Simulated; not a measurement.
System: ZnH (charge +1, singlet). SMILES: [ZnH+]

Atoms: Zn1, H2. Bonds: Zn1-H2.

Optimised bond lengths (Å) and angles (degrees) at several levels: HF/def2-TZVP with the program; PBE0/def2-TZVP with the program; wB97X-V/def2-TZVP with the program.

```csv
coordinate,HF/def2-TZVP,PBE0/def2-TZVP,wB97X-V/def2-TZVP
Zn1-H2,1.549,1.535,1.525
```
